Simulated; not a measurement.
Results of a calculation; reference values are marked as such.
Polarisability of the plutonium ion Pu4+, [Rn] 5f4, at imaginary frequency. Code: a radial shooting solver on a logarithmic mesh with Libxc functionals. Model: scalar-relativistic Kohn-Sham, LDA (Slater exchange, Perdew-Wang correlation), spin-unpolarised, spherical densities, finite nucleus; Fermi nuclear charge, rms radius 5.8948 fm. Response by self-consistent Sternheimer equations with the Hartree and adiabatic LDA kernel, the relativistic mass of each level held fixed and spin-orbit coupling left out.

| w (hartree) | alpha1(iw) (bohr^3) |
|---|---|
| 0.00266 | 7.189 |
| 0.0143 | 7.187 |
| 0.0360 | 7.175 |
| 0.0697 | 7.140 |
| 0.118 | 7.053 |
| 0.186 | 6.879 |
| 0.280 | 6.580 |
| 0.413 | 6.121 |
| 0.605 | 5.461 |
| 0.892 | 4.547 |
| 1.35 | 3.392 |
| 2.12 | 2.174 |
| 3.59 | 1.148 |
| 6.94 | 0.4511 |
| 17.5 | 0.1048 |

Static values: alpha1 = 7.189 bohr^3 (1.065 angstrom^3; uncoupled 14.02).

The run behind this took 1.1 s of wall time on one thread (processor not recorded).
